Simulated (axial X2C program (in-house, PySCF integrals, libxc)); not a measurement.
## CnH along the bond: HF, 2c

All values were computed with an in-house relativistic program for diatomic molecules. Two-component (2c) means X2C with spin–orbit coupling and atomic mean-field two-electron Coulomb and Gaunt terms. Basis: Cn dyall-cv3z [14s16p12d8f4g], H dyall-v3z [6s2p1d] (cores contracted in-house); Gaussian nuclei, density fitting, unrestricted open shells. Masses: Cn 285 u (mass number), H 1.008 u.

State: Ω = 1/2 (⟨Sz⟩ = 0.38, ⟨Lz⟩ = 0.12 at HF). Dipoles are positive if H is the positive end.

```csv
R (Å),μ (D),HOMO (eV),LUMO (eV)
1.443,0.471,-8.66,0.34
1.510,0.411,-8.79,0.32
1.560,0.354,-8.89,0.30
1.609,0.290,-9.00,0.28
1.659,0.221,-9.11,0.25
1.717,0.138,-9.25,0.22
1.775,0.062,-9.41,0.19
1.850,-0.019,-9.63,0.15
1.941,-0.078,-9.91,0.12
2.074,-0.097,-10.31,0.10
```

Question: The minimum lies at 1.618 Å. What is the dipole moment there, and its slope?

Answer: At HF, 2c, with the sign and origin stated: μ = 0.28 D, dμ/dR = -1.37 D/Å.

One determinant describes the state; a PBE0 search over occupations chose it and may have missed a lower one.

Timing: a run of the calculation behind this (2 atoms in its input) took 9.8 s on one thread of Intel Xeon at 2.3 GHz. The host was shared with other jobs, which can slow a run.
